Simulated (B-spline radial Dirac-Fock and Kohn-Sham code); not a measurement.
K-line shifts caused by a second vacancy in Ac³⁺

System: actinium as Ac³⁺, [Xe] 4f14 5d10 6s2 6p6, inside a Watson sphere of charge -3 and radius 2.4 Å (a model of the Madelung potential; inside it an electron's potential energy is raised by 18.0 eV).

Input of the calculation (task.json; shells as n, l, electrons):

```json
{"items": [{
  "Z": 89,
  "q": 3,
  "cfg": [[1, 0, 2], [2, 0, 2], [2, 1, 6], [3, 0, 2], [3, 1, 6], [3, 2, 10], [4, 0, 2], [4, 1, 6], [4, 2, 10], [4, 3, 14], [5, 0, 2], [5, 1, 6], [5, 2, 10], [6, 0, 2], [6, 1, 6]],
  "A": 227,
  "rrms": 5.6697,
  "watson": [-3, 2.4],
  "do": ["binding", "quiet", "double"]
}]}
```

Command: `python xray_run.py task.json out`

Model: ΔSCF Dirac-Fock with Breit, self-energy and vacuum polarisation, finite nucleus, configuration average. Program: an atomic code on a B-spline grid. Each two-hole energy is an average over J within one jj subconfiguration, not an observable level; in light atoms, where LS coupling holds, the j-resolved values are not observed lines, and for a K spectator the Kα1 hypersatellite is nearly forbidden. Correlation and solid-state effects are left out.

Lines without a spectator: Kα2 (K-L2) 87669.6 eV, Kα1 (K-L3) 90881.4 eV, Kβ3 (K-M2) 102089.0 eV, Kβ1 (K-M3) 102829.2 eV. Shifts in eV with one spectator hole (a dash: not computed, or left out as unreliable):

```tsv
spectator hole	Kα2	Kα1	Kβ3	Kβ1
K (1s)	+1321.4	+1474.1	+1726.5	+1763.1
L2 (2p1/2)	+183.1	+262.1	–	+459.8
L3 (2p3/2)	+109.4	+131.0	+296.8	–
M2 (3p1/2)	–	+44.4	+76.8	+92.1
M3 (3p3/2)	+18.09	–	+55.4	+58.1
M4 (3d3/2)	+5.26	+2.49	–	–
M5 (3d5/2)	-1.04	+4.35	–	–
```
